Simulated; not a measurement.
Two members of one family (C nanocrystals, hexagonal, H-capped), computed with an electronic-structure code in the gas phase. The two geometries come from different levels. A negative affinity means that the extra electron isn't bound at that geometry and level; within about 0.2 eV of zero the sign isn't settled. Binding counts from free atoms in the multiplicity of their measured ground term, without zero-point energy. Sets without diffuse functions give affinities that are too small. A dash marks a value that wasn't run or was left out as unsound. The structures are stationary points that may keep the symmetry of their start. Remarks come from the PBE and PBE0 runs and from stability tests at other levels; not every state was tested. A HOMO above zero means that the electron is unbound at that level and held by the basis, or that self-interaction error raises the level; the energy of removing that electron tells which.

First: C9H16 (singlet, charge 0, PBE-D4/def2-SVP geometry).

```xyz
25

C    -0.348    0.282    1.430
C    -1.165   -0.606    0.470
C    -0.967    1.612   -0.839
C    -1.578    0.203   -0.802
C    -0.324   -1.852    0.120
C     0.923    0.769    0.707
C     0.544    1.602   -0.560
C     1.792   -0.458    0.362
C     1.034   -1.483   -0.494
H    -0.955    1.140    1.787
H    -0.069   -0.297    2.337
H    -2.083   -0.948    0.991
H    -1.475    2.254   -0.086
H    -1.171    2.091   -1.820
H    -2.684    0.282   -0.862
H    -1.271   -0.352   -1.715
H    -0.160   -2.442    1.051
H    -0.891   -2.513   -0.570
H     1.504    1.416    1.399
H     0.904    2.646   -0.454
H     1.075    1.194   -1.448
H     2.119   -0.940    1.311
H     2.718   -0.135   -0.160
H     0.877   -1.070   -1.515
H     1.651   -2.395   -0.639
```

| level | HOMO (eV) | LUMO (eV) | gap (eV) | vertical EA (eV) | binding per atom (eV) |
| --- | --- | --- | --- | --- | --- |
| PBE-D4/def2-SVP | -6.51 | 0.59 | 7.10 | – | 4.51 |
| PBE-D4/def2-TZVP | -6.53 | 0.12 | 6.65 | -1.72 | 4.45 |
| r2SCAN-D4/def2-TZVP | -6.76 | 0.77 | 7.53 | – | 4.37 |
| PBE0-D4/def2-SVP | -7.84 | 1.45 | 9.29 | – | 4.47 |
| PBE0-D4/def2-TZVP | -7.81 | 0.92 | 8.73 | -2.05 | 4.41 |

Remarks: HOMO above zero (-1 doublet).

Second: C18H24 (singlet, charge 0, r2SCAN-D4/def2-SVP geometry).

```csv
atom,x (Å),y (Å),z (Å)
C1,3.006,0.069,0.036
C2,2.580,0.461,1.475
C3,1.762,-0.194,-0.816
C4,0.931,-1.334,-0.207
C5,1.052,0.460,1.578
C6,0.499,-0.937,1.251
C7,-0.325,-1.614,-1.048
C8,-1.136,-2.753,-0.421
C9,-1.035,-0.961,1.347
C10,-1.563,-2.359,1.017
C11,0.884,1.068,-0.876
C12,0.453,1.466,0.581
C13,-0.372,0.827,-1.728
C14,-1.168,-0.330,-1.103
C15,-1.082,1.481,0.667
C16,-1.599,0.068,0.354
C17,-1.231,2.095,-1.773
C18,-1.656,2.487,-0.334
H19,3.642,-0.833,0.045
H20,3.607,0.869,-0.429
H21,2.998,-0.244,2.215
H22,2.965,1.459,1.743
H23,2.062,-0.474,-1.843
H24,1.551,-2.249,-0.178
H25,0.744,0.740,2.603
H26,0.912,-1.661,1.976
H27,-0.019,-1.890,-2.073
H28,-0.530,-3.674,-0.414
H29,-2.017,-2.964,-1.051
H30,-1.337,-0.676,2.372
H31,-1.176,-3.082,1.755
H32,-2.662,-2.369,1.119
H33,1.471,1.887,-1.331
H34,0.833,2.475,0.823
H35,-0.066,0.544,-2.752
H36,-2.065,-0.520,-1.721
H37,-1.384,1.757,1.694
H38,-2.703,0.068,0.431
H39,-0.659,2.908,-2.251
H40,-2.113,1.917,-2.411
H41,-1.300,3.501,-0.081
H42,-2.755,2.511,-0.240
```

Problem. What does the change do? Estimate second minus first.

Solution. 
```
              level  Δ HOMO (eV)  Δ LUMO (eV)  Δ gap (eV)  Δ vertical EA (eV)  Δ binding per atom (eV)
    PBE-D4/def2-SVP         0.71        -0.34       -1.04                   –                     0.39
   PBE-D4/def2-TZVP         0.73        -0.31       -1.04                0.48                     0.37
r2SCAN-D4/def2-TZVP         0.78        -0.40       -1.18                   –                     0.34
   PBE0-D4/def2-SVP         0.79        -0.34       -1.13                   –                     0.38
  PBE0-D4/def2-TZVP         0.82        -0.31       -1.13                0.44                     0.36
```

Remarks: HOMO above zero (-1 doublet).

Wall time of the runs: PBE-D4/def2-SVP single point (2 runs, 25 to 42 atoms), 2.5 to 7 s each; PBE0-D4/def2-SVP single point (2 runs, 25 to 42 atoms), 2.6 to 7.5 s each; PBE-D4/def2-SVP relaxation (25 atoms), 6.5 s; PBE-D4/def2-TZVP single point (7 runs, 25 to 42 atoms), 3.8 to 27 s each; r2SCAN-D4/def2-TZVP single point (2 runs, 25 to 42 atoms), 3.1 to 14 s each; PBE0-D4/def2-TZVP single point (8 runs, 25 to 42 atoms), 3 to 36 s each; r2SCAN-D4/def2-SVP relaxation (42 atoms), 29 s. They ran on one NVIDIA H100 GPU, with 2 threads of AMD EPYC 7R13. Launch command: `dft run in.yaml --threads 2 --pin off --events-out ev --progress --plain --max-ram 22528MiB --backend cuda --devices 0, --max-vram 18GiB`. The times give a sense of scale, and aren't a controlled comparison. The hosts and some GPUs were shared, so the times are rough. The program was a development build.
